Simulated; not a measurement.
All-electron atom: Sc9+ in [He] 2s2 2p5 3s2 3p1 (not the ground configuration). Method: scalar-relativistic Kohn-Sham, BLYP, spin-polarised, spherical densities, finite nucleus; open shells are filled with parallel spins first; Fermi nuclear charge, rms radius 3.5459 fm; computed with a radial shooting solver on a logarithmic mesh with Libxc functionals.

Normalised radial functions P(r) = r R(r), r in bohr:

r	3p up
0.004207	0.0025
0.005263	0.0038
0.006584	0.0058
0.008303	0.0090
0.01039	0.0137
0.013	0.0208
0.01639	0.0317
0.0205	0.0473
0.02565	0.0698
0.03235	0.1032
0.04047	0.1480
0.05063	0.2079
0.06386	0.2876
0.07989	0.3803
0.09995	0.4822
0.126	0.5814
0.1577	0.6452
0.1973	0.6418
0.2488	0.5261
0.3113	0.2787
0.3894	-0.0948
0.4872	-0.5347
0.6144	-0.9414
0.7686	-1.1537
0.9616	-1.1033
1.213	-0.8141
1.517	-0.4618
1.898	-0.1922
2.394	-0.0517
2.995	-0.0089

3p up: eigenvalue -201.57 eV, 1 radial node at r = 0.370 bohr, <r> = 0.905 bohr, 90 % of the charge inside 1.34 bohr.

Timing: the run behind this took 0.17 s of wall time on one thread (processor not recorded).
